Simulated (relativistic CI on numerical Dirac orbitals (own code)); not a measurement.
# What each ingredient does to the levels of Rg LXXXII

Base calculation: Dirac-Coulomb-Breit CI, separate exchange-only KLI orbitals for each configuration, model QED, unscaled Slater integrals.

Configurations in the expansion (outside the closed core [Ar]): 3d¹⁰4s², 3d¹⁰4s4p, 3d¹⁰4p², 3d¹⁰4s4d, 3d¹⁰4s4f, 3d¹⁰4d², 3d¹⁰4f², 3d¹⁰4p4d, 3d¹⁰4p4f, 3d¹⁰4d4f, 3d¹⁰4s5s, 3d¹⁰4s5p, 3d¹⁰4s5d, 3d¹⁰4s5f, 3d¹⁰4s5g, 3d¹⁰4s6s, 3d⁹4s²4p, 3d¹⁰4s6p, 3d¹⁰4s6d, 3d¹⁰4s6f, 3d⁹4s²4d, 3d¹⁰4s7s, 3d⁹4s²4f, 3d⁹4s²5s, 3d⁹4s²5p, 3d⁹4s²5d. Double excitations out of closed p, d and f shells are left out; levels of such configurations are missing from the list, as are those of other unlisted configurations, and high levels can miss mixing partners. These lack a partner that the ground configuration has and come out too high: 3d⁹4s²4p, 3d⁹4s²4d, 3d⁹4s²4f, 3d⁹4s²5s, 3d⁹4s²5p.

Variants: (1) valence Slater integrals scaled by 0.9; (2) non-relativistic limit. Shifts of the energy above 3d¹⁰4s² ¹S0, in eV, for the lowest level and the first level of each name with at least 55 % of one term (blank where a level changes its place among those of its configuration and J or its character, or is not in the variant):

```csv
Level,Base,Δ(1),Δ(2)
3d¹⁰4s² ¹S0,0.00,0.00,0.00
3d¹⁰4s4p ³P°0,183.95,+0.98,-49.68
3d¹⁰4s4p ³P°1,199.22,-0.47,-64.95
3d¹⁰4p² ³P0,417.13,-0.92,-119.77
3d¹⁰4s4p ³P°2,1107.78,+0.73,-973.51
3d¹⁰4s4p ¹P°1,1136.36,-2.04,-963.55
3d¹⁰4p² ³P1,1326.77,+0.23,-1029.41
3d¹⁰4p² ¹D2,1328.77,+0.41,
3d¹⁰4s4d ³D1,1404.87,+0.19,-1002.52
3d¹⁰4s4d ³D2,1415.12,-0.95,-1012.76
3d¹⁰4s4d ³D3,1571.25,+0.21,-1168.90
3d¹⁰4s4d ¹D2,1586.08,-1.41,-1160.09
3d¹⁰4p4d ³F°2,1598.23,+1.44,-1056.58
3d¹⁰4s4f ³F°2,1869.18,-0.17,-1169.36
3d¹⁰4s4f ³F°3,1872.46,-0.40,-1172.63
3d¹⁰4s4f ³F°4,1921.79,-0.07,-1221.97
3d¹⁰4s4f ¹F°3,1931.09,-1.19,-1219.17
3d¹⁰4p4f ³G3,2071.02,+0.33,
3d¹⁰4p² ³P2,2253.22,-0.18,
3d¹⁰4p² ¹S0,2268.71,-1.55,-1940.25
3d¹⁰4p4d ³P°0,2540.26,-0.54,-1980.32
3d¹⁰4p4d ³P°1,2542.47,-0.78,
```

At this charge energies of transitions that change n are usually good to better than 1 %, and those within a shell (Δn = 0) to a few per cent.

Ionisation energy from the two ground configurations alone: base 7851.78 eV.

LS names give the leading component of a level, which can be under half, so a name can repeat, a term be missing and a line seem to break the LS rules.

Cost: 3 timed runs behind this needed 0.63 to 1.6 s of wall time each, on one thread of Intel Xeon 6975P-C (Granite Rapids). The hosts were shared with other jobs.
